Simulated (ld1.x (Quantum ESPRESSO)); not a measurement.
Pseudopotential generation for californium (Cf): PAW, PBE, scalar-relativistic.

Cf, PAW, made with ld1.x (Quantum ESPRESSO) 7.5 (PBE, scalar-relativistic). Core [Xe] 4f14 5d10 6s2, reference 5f10 6p6 6d0 7s1 7p0 (charge +1). Waves: 7s (bound): rcut 3.05, rcutus 3.35 bohr; 7s channel at -0.35 Ry: rcut 3.05, rcutus 3.35 bohr; 6p (bound): rcut 2.35, rcutus 2.95 bohr; 7p (bound, empty): rcut 2.35, rcutus 2.95 bohr; 6d (bound, empty): rcut 3.40, rcutus 4.45 bohr; 6d channel at 1.85 Ry: rcut 3.40, rcutus 4.45 bohr; 5f (bound): rcut 0.90, rcutus 1.10 bohr; 5f channel at 3.8 Ry: rcut 0.90, rcutus 1.10 bohr. Local part: all-electron potential smoothed inside 1.05 bohr (lloc = -2). Core correction: Bessel-smoothed model core, default radius (core density twice the valence density). Augmentation charge: GAUSS, radius 0.85 bohr.

Q: Is the overlap operator S = 1 + Σ q|β⟩⟨β| positive definite (Bessel basis up to 400 Ry)?

A: No: its lowest eigenvalue is -0.660, in the p channel, so the generalised eigenproblem breaks down once the basis is large enough.

Test run stopped at test 1 of 7 (negative rho).

The ghost test of this file was not conclusive. Its overlap operator is not positive definite in a basis up to 400 Ry (lowest eigenvalue s -0.43, p -0.66), so the file is unfit for use: the generalised eigenproblem breaks down once the basis is large enough, and its test numbers describe a broken file.

The run behind this took 1.5 s (wall time) on one thread (processor not recorded).
